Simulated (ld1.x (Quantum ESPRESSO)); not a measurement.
# Pseudopotential generation for Ru: ultrasoft, PBE, fully relativistic.

ld1.x (Quantum ESPRESSO) 7.5 was run on this input:

```
&input
   title='Ru', zed=44., rel=2, dft='PBE', iswitch=3,
   config='[Kr] 4d7 4f-2 5s1 5p0', rel_dist='average',
   nld=7, rlderiv=4.00, eminld=-2.0, emaxld=5.0, deld=0.02
 /
 &inputp
   pseudotype=3, tm=.true., lloc=-1, rcloc=1.50,
   nlcc=.true., new_core_ps=.true., rcore=1.25,
   which_augfun='PSQ', rmatch_augfun=1.25,
   file_pseudopw='Ru.UPF', file_wfcaegen='ae.wfc', file_wfcncgen='nc.wfc', file_beta='beta', file_chi='chi', file_wfcusgen='us.wfc'
 /
8
5S  1  0   1.00   0.00  2.50  2.85  0.0
5S  1  0   0.00   4.90  2.50  2.85  0.0
5P  2  1   0.00   0.00  2.75  3.70  0.0
5P  2  1   0.00   1.65  2.75  3.70  0.0
4D  3  2   7.00   0.00  1.30  1.50  0.0
4D  3  2   0.00   3.30  1.30  1.50  0.0
4F  4  3  -2.00   0.40  3.40  3.70  0.0
4F  4  3  -2.00   0.95  3.40  3.70  0.0
 &test
   configts(1)='4d7 5s1 5p0'
 /
```

Command:

```bash
ld1.x < Ru.in > Ru.out
```

Output (shortened: banner, matrices, multipoles, cross overlaps and the repeated all-electron block are left out):

```
Program LD1 v.7.5
     --------------------------- All-electron run ----------------------------

     Ru
     dirac relativistic calculation

     atomic number is 44.00
     dft =PBE   lsd =0 sic =0 latt =0  beta=0.20 tr2=1.0E-14
     Exchange-correlation= PBE
                           (   1   4   3   4   0   0   0)
     mesh =1233 r(mesh) = 101.06970 a.u. xmin = -7.00 dx = 0.01250
     1 Ry =  13.60569312 eV, c = 137.03599908

     n l j   nl                  e(Ry)          e(Ha)          e(eV)
     Spin orbit split results
     1 0 0.5 1S 1( 2.00)     -1611.5423      -805.7711    -21926.1494
     2 0 0.5 2S 1( 2.00)      -231.6535      -115.8268     -3151.8065
     2 1 0.5 2P 1( 2.00)      -214.0448      -107.0224     -2912.2275
     2 1 1.5 2P 1( 4.00)      -204.4220      -102.2110     -2781.3025
     3 0 0.5 3S 1( 2.00)       -40.7966       -20.3983      -555.0661
     3 1 0.5 3P 1( 2.00)       -33.9664       -16.9832      -462.1366
     3 1 1.5 3P 1( 4.00)       -32.3337       -16.1669      -439.9230
     4 0 0.5 4S 1( 2.00)        -5.6101        -2.8051       -76.3299
     4 1 0.5 4P 1( 2.00)        -3.5804        -1.7902       -48.7133
     4 1 1.5 4P 1( 4.00)        -3.3320        -1.6660       -45.3346
     3 2 1.5 3D 1( 4.00)       -20.2481       -10.1241      -275.4900
     3 2 2.5 3D 1( 6.00)       -19.9301        -9.9650      -271.1624
     4 2 1.5 4D 1( 2.80)        -0.3967        -0.1984        -5.3979
     4 2 2.5 4D 1( 4.20)        -0.3731        -0.1865        -5.0762
     5 0 0.5 5S 1( 1.00)        -0.3116        -0.1558        -4.2397
     5 1 0.5 5P 1( 0.00)        -0.0723        -0.0361        -0.9835
     5 1 1.5 5P 1( 0.00)        -0.0648        -0.0324        -0.8817
     Averaged results
     1 0     1S 1( 2.00)     -1611.5423      -805.7711    -21926.1494
     2 0     2S 1( 2.00)      -231.6535      -115.8268     -3151.8065
     2 1     2P 1( 6.00)      -207.6296      -103.8148     -2824.9442
     3 0     3S 1( 2.00)       -40.7966       -20.3983      -555.0661
     3 1     3P 1( 6.00)       -32.8780       -16.4390      -447.3275
     4 0     4S 1( 2.00)        -5.6101        -2.8051       -76.3299
     4 1     4P 1( 6.00)        -3.4148        -1.7074       -46.4608
     3 2     3D 1(10.00)       -20.0573       -10.0286      -272.8934
     4 2     4D 1( 7.00)        -0.3826        -0.1913        -5.2049
     5 0     5S 1( 1.00)        -0.3116        -0.1558        -4.2397
     5 1     5P 1( 0.00)        -0.0673        -0.0336        -0.9156

     final scf error:  5.0E-15 reached in  26 iterations

     Etot =   -9063.085871 Ry,   -4531.542936 Ha, -123309.565114 eV

     Ekin =    9431.349920 Ry,    4715.674960 Ha,  128320.052744 eV
     Encl =  -21925.106992 Ry,  -10962.553496 Ha, -298306.277426 eV
     Eh   =    3697.973749 Ry,    1848.986875 Ha,   50313.496006 eV
     Exc  =    -267.302548 Ry,    -133.651274 Ha,   -3636.836438 eV

     normalization and overlap integrals

     s(1S/1S) =  1.000000  <r> =   0.0334  <r2> =    0.0015  r(max) =   0.0216
     s(2S/2S) =  1.000000  <r> =   0.1453  <r2> =    0.0250  r(max) =   0.1229
     s(2P/2P) =  1.000000  <r> =   0.1236  <r2> =    0.0188  r(max) =   0.0957
     s(2P/2P) =  1.000000  <r> =   0.1284  <r2> =    0.0201  r(max) =   0.0993
     s(3S/3S) =  1.000000  <r> =   0.4024  <r2> =    0.1855  r(max) =   0.3600
     s(3P/3P) =  1.000000  <r> =   0.3956  <r2> =    0.1822  r(max) =   0.3467
     s(3P/3P) =  1.000000  <r> =   0.4063  <r2> =    0.1920  r(max) =   0.3600
     s(4S/4S) =  1.000000  <r> =   1.0190  <r2> =    1.1775  r(max) =   0.9193
     s(4P/4P) =  1.000000  <r> =   1.1075  <r2> =    1.4077  r(max) =   0.9664
     s(4P/4P) =  1.000000  <r> =   1.1387  <r2> =    1.4888  r(max) =   0.9909
     s(3D/3D) =  1.000000  <r> =   0.3821  <r2> =    0.1749  r(max) =   0.2984
     s(3D/3D) =  1.000000  <r> =   0.3856  <r2> =    0.1780  r(max) =   0.3022
     s(4D/4D) =  1.000000  <r> =   1.6853  <r2> =    3.5641  r(max) =   1.2102
     s(4D/4D) =  1.000000  <r> =   1.7140  <r2> =    3.6972  r(max) =   1.2255
     s(5S/5S) =  1.000000  <r> =   3.3897  <r2> =   13.3312  r(max) =   2.7273
     s(5P/5P) =  1.000000  <r> =   5.1717  <r2> =   32.1536  r(max) =   3.8221
     s(5P/5P) =  1.000000  <r> =   5.3850  <r2> =   34.8652  r(max) =   4.0181

     ------------------------ End of All-electron run ------------------------

     --------------------- Generating US pseudopotential ---------------------

      Generating local potential from pseudized AE potential:
      Matching radius rcloc =   1.5000

      Local pseudo, rcloc= 1.516 Estimated cut-off energy=    11.01 Ry

      Computing core charge for nlcc:

       r > 1.26 : true rho core
      Core charge pseudized with two Bessel functions
      Integrated core pseudo-charge :  12.12

     Fully relativistic calculation: |psi|^2

     Wfc 5S LC norm =  0.99996767 SC norm =  0.00003154 missing  0.00000079

     Wfc 5P LC norm =  0.99998714 SC norm =  0.00001280 missing  0.00000006

     Wfc 5P LC norm =  0.99998825 SC norm =  0.00001006 missing  0.00000168

     Wfc 4D LC norm =  0.99985506 SC norm =  0.00014493 missing  0.00000001

     Wfc 4D LC norm =  0.99985889 SC norm =  0.00014093 missing  0.00000018
      Wfc-us  5S rcutus= 2.832  Estimated cut-off energy=     5.60 Ry
      Wfc-us  5S rcutus= 2.832  Estimated cut-off energy=     5.53 Ry
      Wfc-us  5P rcutus= 3.728  Estimated cut-off energy=     5.36 Ry
      Wfc-us  5P rcutus= 3.728  Estimated cut-off energy=     5.33 Ry
      Wfc-us  5P rcutus= 3.728  Estimated cut-off energy=    11.03 Ry
      Wfc-us  5P rcutus= 3.728  Estimated cut-off energy=    10.84 Ry
      Wfc-us  4D rcutus= 1.516  Estimated cut-off energy=    49.39 Ry
      Wfc-us  4D rcutus= 1.516  Estimated cut-off energy=    49.33 Ry
      Wfc-us  4D rcutus= 1.516  Estimated cut-off energy=    71.52 Ry
      Wfc-us  4D rcutus= 1.516  Estimated cut-off energy=    70.61 Ry
      Wfc-us  4F rcutus= 3.728  Estimated cut-off energy=    10.23 Ry
      Wfc-us  4F rcutus= 3.728  Estimated cut-off energy=    10.23 Ry
      Wfc-us  4F rcutus= 3.728  Estimated cut-off energy=    10.83 Ry
      Wfc-us  4F rcutus= 3.728  Estimated cut-off energy=    10.83 Ry

     Q pseudized with Bessel functions
     Expected ecutrho=     318.4374 due to l1=  3   l2=  3

     ------------------- End of pseudopotential generation -------------------

     Computing logarithmic derivative in   3.99315
     Computing logarithmic derivative in   3.99315
     Computing the partial wave expansion
     R is outside the sphere for l=    0 j= 0.50
     R is outside the sphere for l=    0 j= 0.50
     R is outside the sphere for l=    1 j= 0.50
     R is outside the sphere for l=    1 j= 0.50
     R is outside the sphere for l=    1 j= 1.50
     R is outside the sphere for l=    1 j= 1.50
     R is outside the sphere for l=    2 j= 1.50
     R is outside the sphere for l=    2 j= 1.50
     R is outside the sphere for l=    2 j= 2.50
     R is outside the sphere for l=    2 j= 2.50
     R is outside the sphere for l=    3 j= 2.50
     R is outside the sphere for l=    3 j= 2.50
     R is outside the sphere for l=    3 j= 3.50
     R is outside the sphere for l=    3 j= 3.50

     ---------------------- Testing the pseudopotential ----------------------

     Ru
     dirac relativistic calculation

     atomic number is 44.00   valence charge is  8.00
     dft =PBE   lsd =0 sic =0 latt =0  beta=0.20 tr2=1.0E-14
     mesh =1233 r(mesh) = 101.06970 xmin = -7.00 dx = 0.01250

     n l  j  nl             e AE (Ry)       e PS (Ry)    De AE-PS (Ry)
     3 2 1.5 4D   1( 2.80)       -0.39674       -0.39673       -0.00001
     3 2 2.5 4D   1( 4.20)       -0.37309       -0.37310        0.00001
     1 0 0.5 5S   1( 1.00)       -0.31161       -0.31161        0.00000
     2 1 0.5 5P   1( 0.00)       -0.07229       -0.07229       -0.00000
     2 1 1.5 5P   1( 0.00)       -0.06480       -0.06480        0.00000

     eps = 1.2E-16  iter =  4

     Etot =   -9063.085871 Ry,   -4531.542936 Ha, -123309.565114 eV
     Etotps =   -53.845491 Ry,     -26.922745 Ha,    -732.605220 eV

     Ekin =      32.125572 Ry,      16.062786 Ha,     437.090673 eV
     Encl =     -88.567141 Ry,     -44.283570 Ha,   -1205.017338 eV
     Ehrt =      31.287019 Ry,      15.643509 Ha,     425.681578 eV
     Ecxc =     -30.345437 Ry,     -15.172719 Ha,    -412.870707 eV
     (Ecc =     -20.498680 Ry,     -10.249340 Ha,    -278.898743 eV)
     Epseu=       1.654497 Ry,       0.827248 Ha,      22.510574 eV

     ---------------------- End of pseudopotential test ----------------------
```

Note: ghost states, extra bound levels that the all-electron valence spectrum of the same l lacks: p3/2 at -22.2 eV, p1/2 at -19.0 eV (s not tested). A true bound ghost makes a file unfit for plane-wave use. Its overlap operator is not positive definite in a basis up to 400 Ry (lowest eigenvalue s -0.09), so the file is unfit for use: the generalised eigenproblem breaks down once the basis is large enough, and its test numbers describe a broken file.

Generation and configuration tests took about 2.9 s on one core of a shared server CPU.

Transferability test of the new file with ld1.x, input:

```
&input
   title='Ru', zed=44., rel=2, dft='PBE', iswitch=2,
   config='[Kr] 4d7 4f-2 5s1 5p0', rel_dist='average'
 /
 &test
   file_pseudo='Ru.UPF', nconf=8,
   configts(1)='4d7 5s1 5p0',
   configts(2)='4d7 5s0 5p0',
   configts(3)='4d6 5s0 5p0',
   configts(4)='4d5 5s0 5p0',
   configts(5)='4d7 5s0 5p1',
   configts(6)='4d7 5s0.5 5p0',
   configts(7)='4d6 5s1 5p1',
   configts(8)='4d7.5 5s0.5 5p0'
 /
```

```bash
ld1.x < Ru.test.in > Ru.test.out
```

Pseudopotential blocks of its output, shortened (energy terms left out):

```
     ---------------------- Testing the pseudopotential ----------------------

     n l  j  nl             e AE (Ry)       e PS (Ry)    De AE-PS (Ry)
     3 2 1.5 4D   1( 2.80)       -0.39674       -0.39673       -0.00001
     3 2 2.5 4D   1( 4.20)       -0.37309       -0.37310        0.00001
     1 0 0.5 5S   1( 1.00)       -0.31161       -0.31161        0.00000
     2 1 0.5 5P   1( 0.00)       -0.07229       -0.07229       -0.00000
     2 1 1.5 5P   1( 0.00)       -0.06480       -0.06480        0.00000

     eps = 1.2E-16  iter =  4

     Etot =   -9063.085871 Ry,   -4531.542936 Ha, -123309.565114 eV
     Etotps =   -53.845491 Ry,     -26.922745 Ha,    -732.605220 eV

     ---------------------- End of pseudopotential test ----------------------

          ---------------------- Testing the pseudopotential ----------------------

     n l  j  nl             e AE (Ry)       e PS (Ry)    De AE-PS (Ry)
     3 2 1.5 4D   1( 2.80)       -0.93661       -0.93613       -0.00048
     3 2 2.5 4D   1( 4.20)       -0.91220       -0.91176       -0.00044
     1 0 0.5 5S   1( 0.00)       -0.77136       -0.77175        0.00040
     2 1 0.5 5P   1( 0.00)       -0.46045       -0.46054        0.00009
     2 1 1.5 5P   1( 0.00)       -0.44503       -0.44513        0.00010

     eps = 7.9E-15  iter =  8

     Etot =   -9062.549810 Ry,   -4531.274905 Ha, -123302.271622 eV
     Etotps =   -53.309251 Ry,     -26.654626 Ha,    -725.309314 eV
     dEtot_ae =       0.536062 Ry
     dEtot_ps =       0.536239 Ry,   Delta E=      -0.000177 Ry

     ---------------------- End of pseudopotential test ----------------------

          ---------------------- Testing the pseudopotential ----------------------

     n l  j  nl             e AE (Ry)       e PS (Ry)    De AE-PS (Ry)
     3 2 1.5 4D   1( 2.40)       -1.79024       -1.80200        0.01176  !
     3 2 2.5 4D   1( 3.60)       -1.76284       -1.77438        0.01154  !
     1 0 0.5 5S   1( 0.00)       -1.40107       -1.40392        0.00286
     2 1 0.5 5P   1( 0.00)       -1.00669       -1.00849        0.00180
     2 1 1.5 5P   1( 0.00)       -0.98110       -0.98298        0.00188

     eps = 4.7E-17  iter =  7

     Etot =   -9061.213168 Ry,   -4530.606584 Ha, -123284.085683 eV
     Etotps =   -51.968217 Ry,     -25.984109 Ha,    -707.063619 eV
     dEtot_ae =       1.872704 Ry
     dEtot_ps =       1.877273 Ry,   Delta E=      -0.004569 Ry

     ---------------------- End of pseudopotential test ----------------------

          ---------------------- Testing the pseudopotential ----------------------

     n l  j  nl             e AE (Ry)       e PS (Ry)    De AE-PS (Ry)
     3 2 1.5 4D   1( 2.00)       -2.76311       -2.80321        0.04010  !
     3 2 2.5 4D   1( 3.00)       -2.73260       -2.77207        0.03947  !
     1 0 0.5 5S   1( 0.00)       -2.11250       -2.12543        0.01293  !
     2 1 0.5 5P   1( 0.00)       -1.64361       -1.65286        0.00926  !
     2 1 1.5 5P   1( 0.00)       -1.60767       -1.61758        0.00991  !

     eps = 1.3E-16  iter =  7

     Etot =   -9058.962672 Ry,   -4529.481336 Ha, -123253.466128 eV
     Etotps =   -49.693471 Ry,     -24.846735 Ha,    -676.114117 eV
     dEtot_ae =       4.123199 Ry
     dEtot_ps =       4.152020 Ry,   Delta E=      -0.028820 Ry

     ---------------------- End of pseudopotential test ----------------------

          ---------------------- Testing the pseudopotential ----------------------

     n l  j  nl             e AE (Ry)       e PS (Ry)    De AE-PS (Ry)
     3 2 1.5 4D   1( 2.80)       -0.51162       -0.51150       -0.00012
     3 2 2.5 4D   1( 4.20)       -0.48756       -0.48746       -0.00009
     1 0 0.5 5S   1( 0.00)       -0.39089       -0.39110        0.00021
     2 1 0.5 5P   1( 0.33)       -0.13274       -0.13281        0.00007
     2 1 1.5 5P   1( 0.67)       -0.12358       -0.12364        0.00006

     eps = 5.3E-15  iter =  8

     Etot =   -9062.831691 Ry,   -4531.415846 Ha, -123306.106818 eV
     Etotps =   -53.591243 Ry,     -26.795622 Ha,    -729.146009 eV
     dEtot_ae =       0.254180 Ry
     dEtot_ps =       0.254247 Ry,   Delta E=      -0.000067 Ry

     ---------------------- End of pseudopotential test ----------------------

          ---------------------- Testing the pseudopotential ----------------------

     n l  j  nl             e AE (Ry)       e PS (Ry)    De AE-PS (Ry)
     3 2 1.5 4D   1( 2.80)       -0.65542       -0.65510       -0.00032
     3 2 2.5 4D   1( 4.20)       -0.63143       -0.63114       -0.00029
     1 0 0.5 5S   1( 0.50)       -0.53335       -0.53352        0.00017
     2 1 0.5 5P   1( 0.00)       -0.25613       -0.25619        0.00006
     2 1 1.5 5P   1( 0.00)       -0.24459       -0.24466        0.00006

     eps = 7.1E-16  iter =  7

     Etot =   -9062.875389 Ry,   -4531.437694 Ha, -123306.701353 eV
     Etotps =   -53.634966 Ry,     -26.817483 Ha,    -729.740885 eV
     dEtot_ae =       0.210483 Ry
     dEtot_ps =       0.210525 Ry,   Delta E=      -0.000042 Ry

     ---------------------- End of pseudopotential test ----------------------

          ---------------------- Testing the pseudopotential ----------------------

     n l  j  nl             e AE (Ry)       e PS (Ry)    De AE-PS (Ry)
     3 2 1.5 4D   1( 2.40)       -0.68842       -0.69554        0.00712  !
     3 2 2.5 4D   1( 3.60)       -0.66221       -0.66915        0.00694  !
     1 0 0.5 5S   1( 1.00)       -0.45371       -0.45369       -0.00003
     2 1 0.5 5P   1( 0.33)       -0.16255       -0.16222       -0.00033
     2 1 1.5 5P   1( 0.67)       -0.15039       -0.15010       -0.00029

     eps = 3.0E-16  iter = 12

     Etot =   -9062.670681 Ry,   -4531.335341 Ha, -123303.916166 eV
     Etotps =   -53.427191 Ry,     -26.713596 Ha,    -726.913966 eV
     dEtot_ae =       0.415190 Ry
     dEtot_ps =       0.418299 Ry,   Delta E=      -0.003109 Ry

     ---------------------- End of pseudopotential test ----------------------

          ---------------------- Testing the pseudopotential ----------------------

     n l  j  nl             e AE (Ry)       e PS (Ry)    De AE-PS (Ry)
     3 2 1.5 4D   1( 3.00)       -0.31633       -0.31509       -0.00123
     3 2 2.5 4D   1( 4.50)       -0.29373       -0.29259       -0.00114
     1 0 0.5 5S   1( 0.50)       -0.27927       -0.27989        0.00062
     2 1 0.5 5P   1( 0.00)       -0.05640       -0.05678        0.00038
     2 1 1.5 5P   1( 0.00)       -0.05016       -0.05052        0.00036

     eps = 4.4E-15  iter =  7

     Etot =   -9063.109236 Ry,   -4531.554618 Ha, -123309.883011 eV
     Etotps =   -53.868367 Ry,     -26.934183 Ha,    -732.916468 eV
     dEtot_ae =      -0.023365 Ry
     dEtot_ps =      -0.022876 Ry,   Delta E=      -0.000489 Ry

     ---------------------- End of pseudopotential test ----------------------
```
